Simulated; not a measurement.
The numbers below are computed, except where a source is named.
Og, configuration [Rn] 5f14 6d10 7s2 7p5.5 7d0.5 (fractional occupations, a model configuration).

Level of theory: scalar-relativistic Kohn-Sham, r2SCAN, spin-polarised, spherical densities, finite nucleus; open shells are filled with parallel spins first (spin-orbit coupling, left out, can overturn this in heavy ions); meta-GGA in the generalised Kohn-Sham scheme; Fermi nuclear charge, rms radius 6.14 fm (estimated from 0.836 A^(1/3) + 0.57 fm) (a radial shooting solver on a logarithmic mesh with Libxc functionals).

Energy parts (hartree):
total: -54164.2642
kinetic: 75595.0164
electron-nucleus: -147820.3954
Hartree: 18815.7605
exchange-correlation: -754.6457

Orbitals (lengths in bohr, moments of r in powers of bohr; r(90%) holds 90 % of the orbital's charge):
orbital  occ.  eigenvalue (hartree)      <r^2>       <r>  r(90%)
1s up       1             -8191.873  0.0001153  0.008800  0.0170
1s down     1             -8191.872  0.0001153  0.008800  0.0170
2s up       1             -1717.169   0.001663   0.03706  0.0591
2s down     1             -1717.169   0.001663   0.03706  0.0591
2p up       3             -1234.946   0.001858   0.03876  0.0640
2p down     3             -1234.945   0.001858   0.03876  0.0640
3s up       1             -467.6458    0.01097   0.09756   0.144
3s down     1             -467.6457    0.01097   0.09756   0.144
3p up       3             -339.7728    0.01389    0.1092   0.164
3p down     3             -339.7726    0.01389    0.1092   0.164
3d up       5             -270.7166    0.01203    0.1015   0.157
3d down     5             -270.7165    0.01203    0.1015   0.157
4s up       1             -138.2398    0.04894    0.2081   0.298
4s down     1             -138.2395    0.04894    0.2081   0.298
4p up       3             -96.92701    0.06449    0.2382   0.343
4p down     3             -96.92678    0.06449    0.2382   0.343
4d up       5             -70.62757    0.06992    0.2467   0.363
4d down     5             -70.62732    0.06992    0.2467   0.363
4f up       7             -47.37349    0.06242    0.2330   0.353
4f down     7             -47.37323    0.06242    0.2330   0.353
5s up       1             -38.38894     0.1862    0.4081   0.573
5s down     1             -38.38824     0.1862    0.4081   0.573
5p up       3             -24.54430     0.2566    0.4784   0.675
5p down     3             -24.54377     0.2566    0.4784   0.675
5d up       5             -14.73206     0.3239    0.5352   0.767
5d down     5             -14.73147     0.3238    0.5352   0.767
5f up       7              -5.88517     0.4304    0.6111   0.908
5f down     7              -5.88437     0.4303    0.6111   0.908
6s up       1              -8.35998     0.7214    0.8051    1.13
6s down     1              -8.35847     0.7215    0.8052    1.13
6p up       3              -4.31119      1.121     1.002    1.41
6p down     3              -4.31055      1.121     1.003    1.41
6d up       5              -1.47300      1.916     1.300    1.89
6d down     5              -1.47107      1.908     1.298    1.89
7s up       1              -1.16260      3.618     1.798    2.57
7s down     1              -1.15320      3.596     1.793    2.56
7p up       3              -0.37177      7.712     2.612    3.82
7p down   2.5              -0.35713      7.751     2.617    3.83
7d up     0.5              -0.01528      225.3     13.90    21.3

The highest occupied level is 7d up at -0.416 eV. The electron density at the nucleus is 7.182e+07 e/bohr^3 (large components only). The spin density at the nucleus is -62.17 e/bohr^3 (1s -2.35, 2s 1.56, 3s 1.35, 4s 0.76, 5s 0.95, 6s 1.50, 7s -65.94). Spin moment in Bohr magnetons: 1.

Cost: the run behind this took 0.5 s on one thread (processor not recorded).
